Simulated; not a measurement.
Born–Oppenheimer molecular dynamics of BClFH2N (6 atoms, charge 0, multiplicity 1). It starts from a relaxed structure.

These are results of RHF/def2-SVP, not measurements.

```json
{
 "ensemble": "NVT, Langevin thermostat",
 "time step": "1 fs",
 "steps asked": "500",
 "set temperature": "500 K",
 "friction": "0.005 /fs",
 "masses": "H 2.014 u",
 "seed": "704174"
}
```

First frame:

```xyz
6
Properties=species:S:1:pos:R:3
B -0.085 0.039 -0.018
Cl -0.002 -0.423 1.696
F 1.028 0.430 -0.606
N -1.277 -0.006 -0.723
H -2.140 -0.294 -0.317
H -1.326 0.254 -1.687
```

Question: What does the run give?

Answer: The run went to its last step.

* steps done: 500
* time covered: 500 fs
* mean temperature over the second half: 386 K
* spread of the potential energy over the second half: 13.1 meV per atom
* mean potential energy of the second half above the start: 39.7 meV per atom

The mean temperature of the second half is 23 % below the set value. A run of 0.5 ps of so small a system gives no equilibrium averages.

Question: What happens to the structure?

Answer: The same pairs are bonded in the first frame and the last. Pairs count as bonded within 1.25 times the sum of covalent radii (0.12 Å more for H–H). This is one draw of velocities; another would differ in detail.

Question: How do temperature and energy run in time?

Answer: 
```tsv
time (fs)	T (K)	potential energy less start (eV)
0	417	0.000
16	161	0.253
32	234	0.284
48	312	0.161
64	370	0.159
80	243	0.319
96	293	0.220
112	434	0.147
128	370	0.208
144	411	0.202
160	336	0.189
176	397	0.131
192	337	0.236
208	241	0.279
224	585	0.094
240	434	0.222
256	333	0.280
272	459	0.107
288	257	0.269
304	316	0.204
320	393	0.139
336	456	0.173
352	583	0.206
368	239	0.347
384	501	0.177
400	503	0.231
416	205	0.460
432	508	0.164
448	480	0.194
464	226	0.354
480	481	0.204
496	352	0.283
```

The run took 6 min on 1 thread of Arm Neoverse V1, with other jobs on the host, peak memory 0.11 GiB.
